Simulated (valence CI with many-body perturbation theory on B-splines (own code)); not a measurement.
Results of a calculation; reference values are marked as such.
# Mc CIII: what the settings do

Method: configuration interaction combined with many-body perturbation theory (CI+MBPT): three valence electrons over a frozen Dirac-Fock core [Ne], radial functions for each j: 6 s, 6 p, 5 d, 3 f, 1 g, with the one-electron correlation potential Σ1 (screened to all orders), the two-electron term Σ2, the three-electron term Σ3, Breit, model QED; selected single and double excitations, second order for the rest, scaled by the run's own slope (own B-spline code, finite nucleus).

The last digits are not significant, and no measured levels were compared; by estimate large intervals hold to a few tenths of a per cent, small ones and those within an open d or f shell to about a per cent. The start configuration was taken from a lighter ion of the sequence.

The reference run has the lowest level (3s^2 3p1/2) J=1/2 and an ionisation energy of 21143.6 eV. Its largest variational space holds 2893 state functions.

Levels are named by their leading jj configuration (3d3/2^4 stands for four electrons in 3d with j = 3/2), which in mixed levels can hold well under half, so a name can repeat and another be missing. Letters in brackets count levels of one name in rising energy.

Changed runs:
A. natural orbitals for correlation on → off
B. scale of Σ1 1 → 0; scale of Σ2 1 → 0.8
C. highest l with Σ1, explicit Σ2 and valence Breit (higher l get mean screening factors) 3 → 0
D. size limit of the variational space 10000 → 300; second order for the rest on → off (bad on purpose)

Excitation energies of the reference run in eV, and shifts in cm⁻¹:

```csv
Level,Reference,A,B,C,D
(3s 3p1/2^2) J=1/2,329.9,-39,+4971,-46054,-206
(3s^2 3p3/2) J=3/2,3534.5,-3574,-7526,-3703,+1118
(3s 3p1/2 3p3/2) J=3/2 [a],3803.1,-4614,-3320,-42209,+419
(3s 3p1/2 3p3/2) J=5/2,3836.1,-4655,-2870,-8494,+572
(3s 3p1/2 3p3/2) J=3/2 [b],3863.9,-4354,-2889,-20781,+734
(3s 3p1/2 3p3/2) J=1/2,3889.6,-3977,-1998,-34081,+229
(3s^2 3d3/2) J=3/2,3956.6,-3336,-2002,+744,+1407
(3s 3p1/2 3d3/2) J=3/2 [a],4166.2,-5308,+844,-45128,+317
(3p1/2^2 3p3/2) J=3/2,4201.8,-4595,+2185,-30487,+1363
(3s 3p1/2 3d3/2) J=5/2,4204.0,-5316,+1216,-10841,+513
(3s 3p1/2 3d3/2) J=1/2,4260.3,-4359,+2216,-44363,+292
(3s 3p1/2 3d3/2) J=3/2 [b],4284.9,-3954,+2795,-28486,+1923
Ionisation energy (eV),21143.6,-1.0,-2.0,+7.8,-0.15
```

Cost: 4 timed runs behind this needed 3.9 to 8.2 s of wall time each, on one thread of Arm Neoverse V2. The hosts were shared with other jobs, which can slow a run.
